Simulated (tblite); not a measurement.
Input of a run (GFN2-xTB geometry optimisation, gas phase (tblite 0.8.0)), started from a force field or distance geometry:
```
{"job": {"kind": "relax", "xc": "GFN2-xTB", "basis": "xTB"}, "charge": 0, "multiplicity": 1}
C     -3.287100     0.698600     0.288500
Si    -2.603000    -1.027900     0.154200
P     -0.510900    -0.992800     0.953700
Si     0.671000     0.094800    -0.551000
C      2.330100     0.328800     0.169000
C      3.433800     0.486300     0.615200
C      4.760300     0.692200     1.142500
O      5.187300     0.065300     2.176100
H     -2.456800     1.327800     0.709700
H     -4.173200     0.785600     0.935800
H     -3.495800     1.115400    -0.726900
H     -3.449200    -1.997700     0.844200
H     -2.473700    -1.369800    -1.269500
H     -0.118100    -2.360700     1.122300
H     -0.033400     1.390800    -0.755100
H      0.810300    -0.641800    -1.799900
H      5.401400     1.417300     0.630600
```

Output (eV, eV/Å):
```
step      E/eV     max force
  0    -627.82288    4.754
  1    -628.01676    4.845
  2    -628.19234    1.478
  3    -628.22260    1.505
  4    -628.29128    0.940
  5    -628.35336    0.633
  6    -628.37514    0.353
  7    -628.38857    0.281
  8    -628.40186    0.388
  9    -628.41186    0.369
 10    -628.41821    0.176
 11    -628.42204    0.162
 12    -628.42530    0.213
 13    -628.42905    0.252
 14    -628.43277    0.170
 15    -628.43602    0.151
 16    -628.43887    0.145
 17    -628.44114    0.166
 18    -628.44267    0.110
 19    -628.44361    0.063
 20    -628.44430    0.062
 21    -628.44498    0.096
 22    -628.44573    0.097
 23    -628.44645    0.066
 24    -628.44702    0.066
 25    -628.44739    0.046
 26    -628.44762    0.037
 27    -628.44779    0.042
 28    -628.44795    0.038
 29    -628.44811    0.033
 30    -628.44830    0.042
 31    -628.44853    0.047
 32    -628.44878    0.061
 33    -628.44898    0.044
 34    -628.44910    0.026
 35    -628.44920    0.027
 36    -628.44933    0.043
 37    -628.44950    0.059
 38    -628.44970    0.054
 39    -628.44989    0.031
 40    -628.45005    0.034
 41    -628.45022    0.034
 42    -628.45043    0.038
 43    -628.45065    0.042
 44    -628.45084    0.033
 45    -628.45099    0.028
 46    -628.45113    0.033
 47    -628.45130    0.044
 48    -628.45146    0.046
 49    -628.45158    0.034
 50    -628.45165    0.021
 51    -628.45171    0.029
 52    -628.45179    0.037
 53    -628.45190    0.034
 54    -628.45203    0.027
 55    -628.45214    0.026
 56    -628.45224    0.023
 57    -628.45233    0.027
 58    -628.45242    0.023
 59    -628.45251    0.024
 60    -628.45261    0.026
 61    -628.45276    0.038
 62    -628.45298    0.043
 63    -628.45320    0.032
 64    -628.45337    0.026
 65    -628.45348    0.028
 66    -628.45363    0.031
 67    -628.45389    0.043
 68    -628.45426    0.054
 69    -628.45455    0.041
 70    -628.45451    0.163
 71    -628.45485    0.031
 72    -628.45499    0.030
 73    -628.45550    0.076
 74    -628.45606    0.115
 75    -628.45695    0.159
 76    -628.45782    0.127
 77    -628.45871    0.260
 78    -628.45938    0.131
 79    -628.46068    0.134
 80    -628.46180    0.220
 81    -628.46303    0.268
 82    -628.46470    0.149
 83    -628.45616    1.187
 84    -628.46696    0.084
 85    -628.46844    0.073
 86    -628.46403    1.200
 87    -628.47145    0.064
 88    -628.47341    0.037
 89    -628.46207    1.415
 90    -628.47529    0.034
 91    -628.47659    0.058
 92    -628.46318    1.455
 93    -628.47820    0.058
 94    -628.47930    0.093
 95    -628.46492    1.444
 96    -628.48087    0.096
 97    -628.48192    0.118
 98    -628.47516    1.145
 99    -628.48379    0.128
100    -628.48484    0.159
101    -628.48350    0.811
102    -628.48709    0.194
103    -628.48808    0.202
104    -628.48865    0.726
105    -628.49177    0.153
106    -628.49324    0.132
107    -628.48408    0.933
108    -628.49664    0.116
109    -628.49806    0.123
110    -628.49500    0.618
111    -628.49983    0.044
112    -628.50053    0.042
113    -628.50112    0.190
114    -628.50155    0.091
115    -628.50199    0.038
116    -628.50300    0.090
117    -628.50392    0.125
118    -628.50510    0.050
119    -628.50596    0.079
120    -628.50694    0.104
121    -628.50739    0.136
122    -628.50855    0.155
123    -628.50972    0.162
124    -628.51108    0.125
125    -628.51246    0.055
126    -628.51217    0.249
127    -628.51380    0.046
128    -628.51424    0.043
129    -628.51509    0.186
130    -628.51583    0.059
131    -628.51630    0.066
132    -628.51729    0.050
133    -628.51764    0.051
134    -628.51815    0.044
135    -628.51843    0.035
136    -628.51862    0.032
137    -628.51874    0.021
138    -628.51882    0.040
139    -628.51890    0.026
140    -628.51896    0.024
141    -628.51904    0.020
142    -628.51912    0.021
143    -628.51921    0.021
144    -628.51928    0.013
145    -628.51934    0.020
146    -628.51938    0.019
147    -628.51942    0.014
148    -628.51945    0.017
149    -628.51947    0.014
150    -628.51949    0.012
151    -628.51952    0.011
152    -628.51955    0.013
153    -628.51959    0.016
154    -628.51965    0.017
155    -628.51971    0.020
156    -628.51977    0.016
157    -628.51982    0.015
158    -628.51987    0.012
159    -628.51990    0.014
160    -628.51992    0.011
161    -628.51994    0.009
```

Summarise the run.

The energy falls by 16.1 kcal/mol over 161 L-BFGS steps, the largest force on an atom goes from 4.75 to 0.009 eV/Å, and the atoms move by 0.750 Å rms after alignment. The bond that changes most is C7=O8 (aldehyde carbon to aldehyde oxygen), which shortens by 0.079 Å. Bonds longer at the end by more than 0.005 Å: 7 of 16; shorter: 7. Among the angles that change most is Si4–P3–H14, from 113.9° to 95.6°. Among the dihedrals that turn most is H9–C1–Si2–H13, from -112° to -178°. The energy rose by more than 1e-5 eV at steps 70, 83, 86, 89, 92, 95, 98 and 101 and later ones. The first step brought 28 % of the lowering.

What are the final bond lengths?

C1–Si2 1.897 Å, Si2–P3 2.242 Å, P3–Si4 2.237 Å, Si4–C5 1.852 Å, C5≡C6 1.211 Å, C6–C7 1.427 Å, C7=O8 1.203 Å, C1–H9 1.086 Å, C1–H10 1.085 Å, C1–H11 1.087 Å, Si2–H12 1.466 Å, Si2–H13 1.471 Å, P3–H14 1.381 Å, Si4–H15 1.465 Å, Si4–H16 1.468 Å, C7–H17 1.110 Å. Numbering counts from 1 in the input's order; the species is `C[SiH2]P[SiH2]C#CC=O`.

Hardware: one thread of an Arm Neoverse N1, no GPU (shared host). Cost: 2.6 s.

Its lowest GFN2-xTB frequency is 15 cm⁻¹, too small to tell a flat minimum from a shallow saddle. One conformer, not necessarily the lowest.

All values are computed, not measured.
